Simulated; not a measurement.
Reactions of C3H3FO (`OCC#CF`).

Isolated molecules relaxed with PBE0-D4/def2-TZVP; ΔE leaves out vibrations. CCSD(T)/CBS is the MP2 limit (def2-TZVPP, def2-QZVPP) plus CCSD(T) − MP2 in def2-TZVPP, frozen cores. This one scheme is used for every species, atoms too. DFT in def2-TZVPP. B3LYP here is the variant with VWN-RPA as its local correlation; programs differ in this. No spin–orbit coupling; open shells (•) take unrestricted orbitals. Spin–orbit coupling would lower the free atoms: a little for C, F, O. Elements past krypton have def2 core potentials. For Te outer-core shells are correlated without core-valence functions, so the limit isn't a true one: a few kJ/mol of doubt a bond, and 10 to 20 or more in all where bonds break to atoms. Each species was taken in one conformer, which may not be the lowest.

```tsv
reaction	CCSD(T)/CBS(def2) (kJ/mol)
`OCC#CF` + NH₃ → `NC#CCO` + H–F	?
`OCC#CF` + `NBF` → `OCNBF` + `C#CF`	23
`OCC#CF` + `CBO` → `CB(O)CO` + `C#CF`	-18
`OCC#CF` + NH₃ → `NC#CF` + CH₃OH	?
`OCC#CF` → `OC1=C(F)C1`	32
`OCC#CF` + H₂ → `C#CCO` + H–F	-170
`OCC#CF` → 3 C• + F• + 3 H• + O•	?
`OCC#CF` + BH₃ → `BCC#CF` + H₂O	-107
`OCC#CF` + CH₄ → `CCC#CF` + H₂O	-52
`OCC#CF` + H₂Te → `FC#C[TeH]` + CH₃OH	1
```

Problem. Fill in the missing values. (Best estimate.)

Solution. Computed: `OCC#CF` + NH₃ → `NC#CCO` + H–F: -87.9 kJ/mol; `OCC#CF` + NH₃ → `NC#CF` + CH₃OH: +55.2 kJ/mol; `OCC#CF` → 3 C• + F• + 3 H• + O•: +3303.8 kJ/mol.

Largest T1 diagnostic: 0.013, for `C#CF`.

Wall-clock times of runs on species here (2 to 12 atoms): PBE0-D4/def2-TZVPP single point (21 runs), 0.05 to 6.5 s each; PBE0-D4/def2-TZVP vibrational analysis (19 runs), 0.15 s to 3.1 min each. They ran on 2 to 4 threads of various AMD EPYC, Arm Neoverse and Intel Xeon processors (where recorded). Some hosts were shared, so the times are rough. The program was a development build.
